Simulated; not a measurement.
Input (RI-MP2/def2-TZVPPD): A basis named .json is the Basis Set Exchange file of that set.

Input:
```yaml
crystal:
  periodic: [false, false, false]
  atoms:
    - {symbol: Tl, position_ang: [-0.00000000, -0.00000000, -0.45035874]}
    - {symbol: Cl, position_ang: [0.00000000, 0.00000000, 2.14582694]}
basis:
  gaussian:
    orbitals: def2-TZVPPD.json
    fitting: {mean_field: def2-universal-jkfit, correlation: def2-TZVPPD-RIFIT.json}
magnetization: {spin_polarized: true, initial_magnetization: 2}
correlation: {method: mp2, electrons: outside_noble_gas}
```

End of the output:

```
379 factors; integrals over basis functions are off by at most 1.4e0 eV
339 factors; integrals over basis functions are off by at most 7.9e-1 eV
mean field: 0.22 GiB planned
mean field evaluation 1: about -17168.9868 eV, gradient 8.1e0 eV
mean field evaluation 2: about -17169.6669 eV, gradient 5.0e0 eV
mean field evaluation 4: about -17169.8954 eV, gradient 6.8e-1 eV
mean field evaluation 8: about -17169.9037 eV, gradient 2.2e-6 eV
mean field evaluation 16: about -17169.1573 eV, gradient 4.5e-2 eV
mean field evaluation 32: about -17169.7108 eV, gradient 1.4e0 eV
mean field evaluation 64: about -17169.1256 eV, gradient 1.6e0 eV
mean field -17169.90370599 eV, -630.9823230164 hartree, gradient 2.2e-6 eV, S^2 2.057451; 15 other end points of the search recorded, 0 dependent functions left out
14 core orbitals not correlated, not the lowest: weight in the atoms' cores, before any rotation towards them, 0.971 or more for the frozen orbitals, at most 0.044 for the correlated occupied ones
reference -17169.90370599 eV, -630.9823230164 hartree; 6, 4 occupied and 87, 89 virtual orbitals, 339 factors
second order -5.65885465 eV of doubles, -0.00000000 eV of singles
Total energy: -17175.56256064 eV, -631.1902820891 hartree
```
